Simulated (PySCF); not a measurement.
CHCl, charge +1, doublet, geometry from GFN2-xTB of the parent state (a state made from the parent by changing its charge; the spin is typed, not shown lowest).

Input for PySCF:
```python
from pyscf import gto, scf, dft

mol = gto.Mole()
mol.atom = '''
    C    -1.025550    0.511417    0.049250
    Cl    0.466701   -0.163191   -0.013230
    H    -1.780622   -0.294258   -0.070584
'''
mol.basis = '6-31g'
mol.charge = 1
mol.spin = 1
mol.verbose = 5
mol.build()

mf = dft.ROKS(mol)
mf.xc = 'b3lyp'
mf.kernel()
```

Q: What does this run give for the total energy, nuclear repulsion energy?

A: 
The total energy is -498.3655 Eh and the nuclear repulsion energy is 39.7890 Eh.

These values belong to the state on which the SCF converged, which isn't shown to be the lowest.
